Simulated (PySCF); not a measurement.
B(H)(Cl)2(OH2) (BCl2H3O), SMILES ClBCl.O (of its parts, which are bonded in the computed structure), neutral, multiplicity 1.

Geometry optimised at PBE-D3(BJ)/def2-SVP.

Level of theory: ωB97X/def2-TZVPD in PySCF.

The total energy comes out as -1022.40579 hartree. The point group comes out as Cs, the highest occupied level comes out as -10.98 eV and the lowest empty level comes out as 0.88 eV. The orbital gap comes out as 11.86 eV and the dipole moment comes out as 3.79 D. The quadrupole, principal values (traceless, Buckingham form, about the centre of nuclear charge) comes out as -4.63, -4.00, 8.63 D·Å and the mean static polarisability is 52.4 bohr³ (7.76 Å³). The polarisability, principal values is 46.9, 50.0, 60.3 bohr³.
